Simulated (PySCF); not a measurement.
C₃H₁₃OPSi₂.
Structure used (PBE0-D3(BJ)/def2-SVP), in Å, numbered top down from 1:
```
atom  x, y, z in Å
C1    -3.3377   -0.3627   -0.2700
C2    -2.0738    0.4827   -0.3132
C3    -0.8258   -0.2709    0.1475
Si4    0.7391    0.7617    0.1361
P5     1.0683    1.5466   -1.9645
O6     2.0162   -0.1450    0.7025
Si7    3.3548   -1.0103    0.2539
H8    -3.5432   -0.7203    0.7517
H9    -3.2441   -1.2500   -0.9166
H10   -4.2170    0.2065   -0.6089
H11   -2.2129    1.3821    0.3123
H12   -1.9190    0.8608   -1.3389
H13   -0.6562   -1.1612   -0.4851
H14   -0.9616   -0.6546    1.1749
H15    0.5980    1.9489    1.0313
H16    2.4120    1.9607   -1.7119
H17    1.4539    0.2676   -2.4764
H18    2.9563   -2.2695   -0.4468
H19    4.1254   -1.3536    1.4816
H20    4.2170   -0.2059   -0.6652
```

Level of theory: PySCF, delta-SCF UKS SCAN, pcX-2 on the ionised atom, pcseg-1 elsewhere, spin-free X2C. Binding energies are ΔSCF values: E(core-ionised, relaxed orbitals) − E(ground state) at a fixed geometry, referred to the vacuum level.

Some binding energies are withheld.

```tsv
atom(s)	bonded to	level	binding energy (eV)
C1	C and 3 H	C 1s	290.56
C2	2 C and 2 H	C 1s	290.66
C3	C, 2 H and Si	C 1s	290.04
O6	2 Si	O 1s	537.63
Si4	O, C, H and P	Si 1s	1846.87
Si7	O and 3 H	Si 1s	1847.42
Si4	O, C, H and P	Si 2p3/2	?
Si7	O and 3 H	Si 2p3/2	?
P5	2 H and Si	P 1s	?
P5	2 H and Si	P 2p3/2	136.08
```

What is the Si 2p3/2 binding energy of Si7?

107.50 eV (oxygen-bound silicon), with 2p1/2 at 108.12 eV.

What is the P 1s binding energy of P5?

2149.61 eV (three-coordinate phosphorus).

What is the Si 2p3/2 binding energy of Si4?

106.95 eV (oxygen-bound silicon), with 2p1/2 at 107.58 eV.

The listed C 1s values span 0.62 eV, from C3 (bonded to C, 2 H and Si) to C2 (bonded to 2 C and 2 H).

Which photon energy gives electrons from C 1s of C1 a kinetic energy of 200 eV, and what is their de Broglie wavelength?

hν = 290.56 + 200 = 490.56 eV, recoil neglected; λ = 12.264 Å/√(E/eV) = 0.87 Å.

Spin–orbit and ligand-field terms were added within each 2p shell after the spin-free SCF. 2p1/2 minus 2p3/2 (ligand field included): Si 0.63 eV, P 0.89 eV. One conformer (not necessarily the lowest) at the PBE0-D3(BJ)/def2-SVP geometry, without solvent, vibrations or thermal averaging.

The PySCF run behind this (20 atoms in its input) needed 5.1 min of wall time on one thread of AMD EPYC, with a peak memory of 0.73 GiB. The host was shared, so the time is rough.
